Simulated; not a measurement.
CH$_{6}$BClSi (`CB([SiH3])Cl`). Charge 0, multiplicity 1. The geometry is a stationary point of PBE0-D4/def2-TZVP.

```xyz
10

C    -1.333   -0.271   -0.830
B    -0.496    0.156    0.406
Si    1.528    0.129    0.492
Cl   -1.317    0.721    1.854
H    -0.966   -1.213   -1.251
H    -1.163    0.474   -1.621
H    -2.407   -0.341   -0.652
H     2.050    1.447    0.945
H     2.148   -0.201   -0.822
H     1.957   -0.902    1.479
```

Question: What is the dipole moment at ωB97M-V/def2-TZVPP? (Best estimate.)

Answer: The calculation gave: 1.33 D, with components (-0.43, -0.36, -1.20) D in this frame, pointing from negative to positive charge.

Question: And with PBE, r2SCAN, B3LYP? (Best estimate.)

Answer: the program gave: PBE 1.29 D, r2SCAN 1.36 D, B3LYP 1.32 D.

Question: Give the Mulliken charges with ωB97M-V, B3LYP, PBE in def2-TZVPP. (Estimate.)

Answer: The calculation gave: 
```
atom  ωB97M-V  B3LYP    PBE
  C1    -0.30  -0.26  -0.28
  B2     0.10   0.18   0.17
 Si3     0.01   0.10   0.04
 Cl4    -0.10  -0.13  -0.10
  H5     0.12   0.11   0.11
  H6     0.12   0.10   0.11
  H7     0.12   0.10   0.11
  H8    -0.02  -0.06  -0.04
  H9    -0.04  -0.08  -0.06
 H10    -0.02  -0.06  -0.04
```

B3LYP here is the variant with VWN-RPA as its local correlation; programs differ in this.

Wall-clock times of runs on this molecule (10 atoms): PBE0-D4/def2-TZVPP single point, 6.5 s; B97M-V/def2-TZVPP single point, 13 s; wB97M-V/def2-TZVPP single point, 20 s; PBE0-D4/def2-TZVP relaxation, 4.2 min; PBE0-D4/def2-TZVP vibrational analysis, 7.9 min. They ran on 2 threads (processor not recorded). The program was a development build.
